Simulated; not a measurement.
Reactions of CH$_{6}$BFSi (`BC(F)[SiH3]`).

Program: an electronic-structure code. Geometries: PBE0-D4/def2-TZVP. ΔE: electronic, gas phase. CCSD(T)/CBS is the MP2 limit (def2-TZVPP, def2-QZVPP) plus CCSD(T) − MP2 in def2-TZVPP, frozen cores. This one scheme is used for every species. Functionals use def2-TZVPP. B3LYP here is the variant with VWN-RPA as its local correlation; programs differ in this. For Br, Ga, Ge outer-core shells are correlated without core-valence functions, which leaves a few kJ/mol of doubt a bond. Scalar relativity is left out up to krypton. Each species was taken in one conformer, which may not be the lowest.

| reaction | CCSD(T)/CBS(def2) (kJ/mol) |
| --- | --- |
| `BC(F)[SiH3]` + `CB[SiH2]S` → `BS[SiH2]BC` + `FC[SiH3]` | -76 |
| `BC(F)[SiH3]` + `[SiH3]S` → `BC([SiH3])S[SiH3]` + H–F | ? |
| `BC(F)[SiH3]` + `BB(C)F` → `BCB(B)F` + `FC[SiH3]` | 2 |
| `BC(F)[SiH3]` + `OC[SiH2]Br` → `BOC[SiH2]Br` + `FC[SiH3]` | -130 |
| `BC(F)[SiH3]` + HBr → `BBr` + `FC[SiH3]` | ? |
| `BC(F)[SiH3]` + `[BH2][GaH][F]` → `[BH2][Ga]([BH2])[F]` + `FC[SiH3]` | 31 |
| `BC(F)[SiH3]` + `CC(N)=S` → `NC([SiH3])=S` + `BC(C)F` | 10 |
| `BC(F)[SiH3]` + `BCC(C)O` → `BCC(B)C` + `OC(F)[SiH3]` | -11 |
| `BC(F)[SiH3]` + `[SiH3][GeH3]` → `B[SiH2][GeH3]` + `FC[SiH3]` | ? |
| `BC(F)[SiH3]` + HBr → `BC([SiH3])Br` + H–F | -62 |

Fill in the missing values. (An estimate is asked.)

The calculation gave: `BC(F)[SiH3]` + `[SiH3]S` → `BC([SiH3])S[SiH3]` + H–F: -65.7 kJ/mol; `BC(F)[SiH3]` + HBr → `BBr` + `FC[SiH3]`: -71.8 kJ/mol; `BC(F)[SiH3]` + `[SiH3][GeH3]` → `B[SiH2][GeH3]` + `FC[SiH3]`: +31.3 kJ/mol.

Largest T1 diagnostic: 0.018, for `NC([SiH3])=S`.

Wall-clock times of runs on species here (2 to 15 atoms): PBE0-D4/def2-TZVPP single point (24 runs), 0.15 to 6.5 s each; MP2/def2-QZVPP single point (21 runs), 5.5 to 50 s each; PBE0-D4/def2-TZVP relaxation (24 runs), 0.76 s to 2 min each; PBE0-D4/def2-TZVP vibrational analysis (18 runs), 1.2 s to 3.6 min each. They ran on 2 to 4 threads of various AMD EPYC, Arm Neoverse and Intel Xeon processors (where recorded). Some hosts were shared with other jobs. The program was a development build.
